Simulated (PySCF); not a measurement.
Several molecules and their computed UV-vis stick spectra, shuffled. Method: PySCF 2.14.0, density-fitted response routines, TDDFT PBE0/def2-SVPD, vertical, gas phase, core orbitals frozen in the response. Geometries: GFN2-xTB; one conformer of each isolated species. Triplets are in the Tamm–Dancoff approximation.

A. `CC(C)(C)C(C)(F)F`
B. `O=C1O[Si](F)(F)OC1=O`
C. `CC1=CC(F)=C(C)C=C1`

Lowest singlet levels (six at most, fewer where fewer were computed) with oscillator strengths:

1. 291 nm (f 0.000); 240 nm (f 0.000); 177 nm (f 0.038); 167 nm (f 0.013); 162 nm (f 0.000); 159 nm (f 0.224); T1 3.66 eV
2. 145 nm (f 0.007); 137 nm (f 0.055); 136 nm (f 0.058); 133 nm (f 0.120); 130 nm (f 0.006); 129 nm (f 0.042); T1 8.42 eV
3. 233 nm (f 0.017); 206 nm (f 0.049); 188 nm (f 0.002); 181 nm (f 0.404); 180 nm (f 0.062); 179 nm (f 0.697); T1 4.06 eV

**Question.** Which spectrum belongs to which structure?

**Answer.** 1 = B, 2 = A, 3 = C.
- A: S1 at 8.53 eV, HOMO→LUMO (99%); Löwdin shares by element: HOMO carbon 37% or more, fluorine 24% (atoms not listed hold the other 40%); LUMO carbon 41% or more (atoms not listed hold the other 59%); HOMO -8.96 and LUMO 0.61 eV; point group Cs.
- B: S1 at 4.27 eV, HOMO→LUMO (98%); Löwdin shares by element: HOMO oxygen 62% or more, carbon 21% (atoms not listed hold the other 17%); LUMO carbon 43%, oxygen 40% or more (atoms not listed hold the other 17%); HOMO -9.33 and LUMO -3.06 eV; point group C2v, 3 of its 6 listed states under f = 0.0005.
- C: S1 at 5.31 eV, HOMO→LUMO (65%), HOMO-1→LUMO+1 (28%); Löwdin shares by element: HOMO carbon 68% or more (atoms not listed hold the other 31%); LUMO carbon 67% or more (atoms not listed hold the other 33%); HOMO -6.84 and LUMO -0.30 eV.

Cost: 3 timed runs behind this (TDDFT PBE0/def2-SVPD; inputs of 9 to 20 atoms) needed 33 s to 1.8 min of wall time each, on one thread of Intel Xeon at 2.5 GHz (where recorded). Some hosts were shared with other jobs.
